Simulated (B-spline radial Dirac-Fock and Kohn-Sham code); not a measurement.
Level of theory: Dirac-Fock energy differences between relaxed states, corrected for Breit and QED terms; an atomic code on a B-spline grid. Free atoms and ions in their tabulated ground configurations, energies from the vacuum level.

Problem. Order these levels by binding energy, lowest first.
A. Pa⁶⁺ 4f5/2
B. Cm³⁺ 4f7/2
C. Cr⁴⁺ 2p3/2
D. Sr³⁺ 3s
E. Pd²⁺ 3p1/2
F. Hf³⁺ 4p1/2

Solution. D (401.8 eV), A (448.3 eV), F (480.9 eV), B (508.7 eV), E (597.0 eV), C (653.4 eV).

Values without a named source are computed, but for edge energies of neutral atoms, which are taken from tables.
